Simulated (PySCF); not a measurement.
Match each property card to its molecule.

Structures:
1. `C1C(S[SiH3])C1`
2. `[SiH2](C([SiH3])[SiH3])C=C`
3. `O=[Te](F)(=O)F`
4. `C=Cc1ccpcc1`

Card P (geometry PBE0-D3(BJ)/def2-SVP):
* Rotational constants A, B, C: 2.649, 1.057, 0.811 GHz
* Static isotropic polarisability (CAM-B3LYP/def2-SVPD): 118.6 au
* Strongest line among the 10 lowest singlet transitions (TDDFT CAM-B3LYP/def2-SVPD): S2 at 7.03 eV (176 nm, f = 0.422)
* Isotropic shieldings of nuclei other than C and H, by class (GIAO KT3/pcSseg-1): 399 (1 Si), 429 (2 Si) ppm
* HOMO energy (CAM-B3LYP/def2-SVPD): -9.27 eV

Card Q (geometry PBE0-D3(BJ)/def2-SVP):
* Rotational constants A, B, C: 3.350, 3.231, 3.067 GHz
* Static isotropic polarisability (PBE0/def2-SVPD): 45.1 au
* Point group: C2v
* Isotropic shieldings of nuclei other than C and H, by class (GIAO KT2/pcSseg-1 (def2-TZVP on Te)): -185 (2 O), 77 (2 F) ppm
* Strongest line among the 10 lowest singlet transitions (TDDFT PBE0/def2-SVPD): S9 at 6.84 eV (181 nm, f = 0.033)

Card R (geometry PBE0-D3(BJ)/def2-SVP):
- Rotational constants A, B, C: 6.620, 1.879, 1.587 GHz
- Static isotropic polarisability (CAM-B3LYP/def2-SVPD): 83.2 au
- Vertical ionisation energy (ΔSCF CAM-B3LYP/def2-SVPD): 9.03 eV
- Dipole moment (CAM-B3LYP/def2-SVPD): 1.60 D
- Lowest singlet excitation (TDDFT CAM-B3LYP/def2-SVPD): 5.75 eV (216 nm, f = 0.007)

Card S (geometry PBE0-D3(BJ)/def2-SVP):
- Rotational constants A, B, C: 4.663, 1.129, 0.909 GHz
- Static isotropic polarisability (PBE0/def2-SVPD): 114.3 au
- HOMO energy (PBE0/def2-SVPD): -6.63 eV
- Isotropic shieldings of nuclei other than C and H, by class (GIAO PBE0/pcSseg-1): 85 (1 P) ppm
- Vertical ionisation energy (ΔSCF PBE0/def2-SVPD): 8.29 eV

All species are isolated and taken at one optimised geometry (atoms past krypton carry core potentials, spin–orbit coupling is left out). Electronic properties by PySCF. NMR classes are plain means over equivalent atoms (diastereotopic ones count apart unless rotation or inversion swaps them), as if these changed places fast.

Q: Which card belongs to which structure?

A: P = 2, Q = 3, R = 1, S = 4. What ties each card to its structure:
- 1 (card R), C3H8SSi, monoisotopic mass 104.0 u, 5 heavy atoms: an asymmetric top with C = 1.587 GHz; polarisability 83.2 au for 56 electrons; dipole 1.60 D.
- 2 (card P), C3H12Si3, monoisotopic mass 132.0 u, 6 heavy atoms: an asymmetric top with C = 0.811 GHz, the lowest such constant on the cards; polarisability 118.6 au for 72 electrons.
- 3 (card Q), F2O2Te, monoisotopic mass 199.9 u, 5 heavy atoms: point group C2v; an asymmetric top with C = 3.067 GHz, the highest such constant on the cards; polarisability 45.1 au for 86 electrons.
- 4 (card S), C7H7P, monoisotopic mass 122.0 u, 8 heavy atoms: an asymmetric top with C = 0.909 GHz; polarisability 114.3 au for 64 electrons.

Wall time of the runs: KT2/pcSseg-1 Te:def2-TZVP NMR shielding (5 atoms), 10 s; PBE0/pcSseg-1 NMR shielding (15 atoms), 21 s; KT3/pcSseg-1 NMR shielding (18 atoms), 38 s; PBE0-D3(BJ)/def2-SVP geometry optimisation (4 runs, 5 to 18 atoms), 18 s to 2.1 min each; TDDFT PBE0/def2-SVPD (2 runs, 5 to 15 atoms), 9.9 s to 2.5 min each; TDDFT CAM-B3LYP/def2-SVPD (2 runs, 13 to 18 atoms), 54 s to 5 min each. They ran on one thread of AMD EPYC 7R43 or Arm Neoverse V2 (where recorded). This isn't a like-for-like benchmark. Some hosts were shared with other jobs.
